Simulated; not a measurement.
C$_{4}$H$_{7}$O, doublet, at a GFN2-xTB geometry.

The program was given this input:
Input:
```yaml
crystal:
  periodic: [false, false, false]
  atoms:
    - {symbol: C, position_ang: [0.39615140, -1.17435019, -0.08488802]}
    - {symbol: C, position_ang: [1.24097810, -0.03210821, 0.32662047]}
    - {symbol: C, position_ang: [0.19419249, 1.08466725, 0.46820673]}
    - {symbol: O, position_ang: [-0.88767801, 0.72850739, -0.37076340]}
    - {symbol: C, position_ang: [-0.95889722, -0.68402581, -0.41439081]}
    - {symbol: H, position_ang: [0.71474834, -2.19101429, -0.17726762]}
    - {symbol: H, position_ang: [1.78917659, -0.20931134, 1.25589251]}
    - {symbol: H, position_ang: [1.98423700, 0.21871540, -0.44345930]}
    - {symbol: H, position_ang: [0.54855254, 2.06541774, 0.14884975]}
    - {symbol: H, position_ang: [-0.14825554, 1.15023996, 1.51220609]}
    - {symbol: H, position_ang: [-1.30758986, -0.97637199, -1.41435287]}
    - {symbol: H, position_ang: [-1.71399345, -1.05083300, 0.31094843]}
basis:
  gaussian:
    orbitals: def2-SVP
magnetization: {spin_polarized: true, initial_magnetization: 1}
correlation: {method: ccsd_t}
accuracy: high
```

Question: What is the computed SCF-reference <S^2> (CCSD(T)/def2-SVP)?

Answer: 0.764

Question: Give the coupled-cluster correlation energy (without the perturbative part) at the level CCSD(T)/def2-SVP.

Answer: -0.7596 Eh

Question: Give the MP2 correlation energy at the level CCSD(T)/def2-SVP.

Answer: -0.7056 Eh

Question: Predict the T1 diagnostic from CCSD(T)/def2-SVP.

Answer: 0.011

Question: Give the number of basis functions at the level CCSD(T)/def2-SVP.

Answer: 105

Question: Give the total energy at the level CCSD(T)/def2-SVP.

Answer: -230.9587 Eh
